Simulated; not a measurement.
Numerical settings for the berkelium ion Bk+, [Rn] 5f9 7s1. All-electron calculation, scalar-relativistic Kohn-Sham, r2SCAN, spin-unpolarised, spherical densities, finite nucleus; meta-GGA in the generalised Kohn-Sham scheme; Fermi nuclear charge, rms radius 5.82 fm (estimated from 0.836 A^(1/3) + 0.57 fm). Program: a radial shooting solver on a logarithmic mesh with Libxc functionals. The defaults (mesh step 0.008 in ln r, mesh end at 40 bohr or more with all orbitals vanishing there, Anderson mixing 0.5 over 9 steps, residual threshold near 1e-9 with the energy settled to 1e-9 hartree or 1e-11 of itself, here a cap of 92 iterations) give E = -32051.650 hartree and 7s at -9.032 eV in 13 iterations. Run on one thread of a shared host, so times are rough (Arm Neoverse V1): 0.19 s of CPU time, 0.19 s wall, 13 iterations on 2398 mesh points. Changes against that run (0 stands for a change within the tolerance of the run):

mesh step in ln r 0.005: iterations 13; converged yes; E (mhartree) 0; e(7s) (meV) +0.00548; CPU (s) 0.29
mesh step in ln r 0.012: iterations 13; converged yes; E (mhartree) +0.00735; e(7s) (meV) 0; CPU (s) 0.13
mesh step in ln r 0.03: iterations 13; converged yes; E (mhartree) +0.585; e(7s) (meV) 0; CPU (s) 0.06
mesh end (bohr) 12: iterations 13; converged yes; E (mhartree) +0.0163; e(7s) (meV) +1.32; CPU (s) 0.18
mesh end (bohr) 20: iterations 13; converged yes; E (mhartree) 0; e(7s) (meV) 0; CPU (s) 0.18
residual threshold 0.1: iterations 11; converged yes; E (mhartree) 0; e(7s) (meV) +0.246; CPU (s) 0.17
residual threshold 0.01: iterations 11; converged yes; E (mhartree) 0; e(7s) (meV) +0.246; CPU (s) 0.17
mixing 0.2: iterations 17; converged yes; E (mhartree) 0; e(7s) (meV) 0; CPU (s) 0.24
linear mixing, mixing 0.5: iterations 22; converged yes; E (mhartree) +0.00255; e(7s) (meV) +0.0715; CPU (s) 0.28
linear mixing, mixing 0.8: iterations 92; converged no; E (mhartree) +3.99e+04; e(7s) (meV) +475; CPU (s) 2
mixing history 3: iterations 14; converged yes; E (mhartree) 0; e(7s) (meV) +0.114; CPU (s) 0.19
iteration cap 5: iterations 5; converged no; E (mhartree) +48.5; e(7s) (meV) +165; CPU (s) 0.08

No run marked as converged misses the energy by more than 1 mhartree. A mesh that ends early acts as a hard wall.
